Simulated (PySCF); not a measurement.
H$_{2}$Al$_{2}$F$_{4}$, singlet, geometry from GFN2-xTB (such geometries of metal compounds can be far from the true shape). Base run: PySCF with DF-B3LYP/def2-SV(P).

Input for PySCF:
```python
from pyscf import gto, scf, dft

mol = gto.Mole()
mol.atom = '''
    Al    1.26899936    0.00390037    0.00215817
    Al   -1.26899936   -0.00390037   -0.00215817
    H    -0.00373604    1.21325691    0.00411433
    F     2.02790463    0.00134015    1.44625611
    F     2.03278201    0.01114068   -1.43935016
    H     0.00373604   -1.21325691   -0.00411433
    F    -2.03278201   -0.01114068    1.43935016
    F    -2.02790463   -0.00134015   -1.44625611
'''
mol.basis = 'def2-sv(p)'
mol.verbose = 4
mol.build()

mf = dft.RKS(mol)
mf.xc = 'b3lyp'
mf = mf.density_fit(auxbasis='def2-universal-jkfit')
mf.kernel()
```

The base run was repeated with changes; each row names its change, and settings that it needs were set with it.

```csv
change,ΔE vs base (eV),<S^2>,SCF cycles,outcome
base,0.00,0.000,7,converged
charge = -1; multiplicity = 2,0.20,0.752,9,converged
charge = 0; multiplicity = 3,7.01,2.007,12,converged
charge = 1; multiplicity = 2,12.76,0.758,11,converged
reference = unrestricted,0.00,0.000,8,converged
charge = 1; multiplicity = 4,-,-,13,not converged
charge = -1; multiplicity = 2; reference = restricted open-shell,___,0.750,8,converged
charge = 2; multiplicity = 1,32.66,0.000,13,converged
charge = 0; multiplicity = 3; reference = restricted open-shell,___,2.000,10,converged
charge = 0; multiplicity = 5,16.24,6.006,12,converged
```

Question: Fill in the missing entries.

Answer: 
- charge = -1; multiplicity = 2; reference = restricted open-shell, ΔE vs base (eV): 0.21
- charge = 0; multiplicity = 3; reference = restricted open-shell, ΔE vs base (eV): 7.06

Open shells are given as the SCF converged; they aren't shown to be the lowest states, and a large step between rows can be another state.

All states are at the same geometry, so the differences are vertical. Another spin state of an ion may lie lower. Anions depend strongly on diffuse functions, and one that lies above the neutral species isn't bound at this level. A row whose <S^2> is well above S(S+1) is a mixture of spin states.
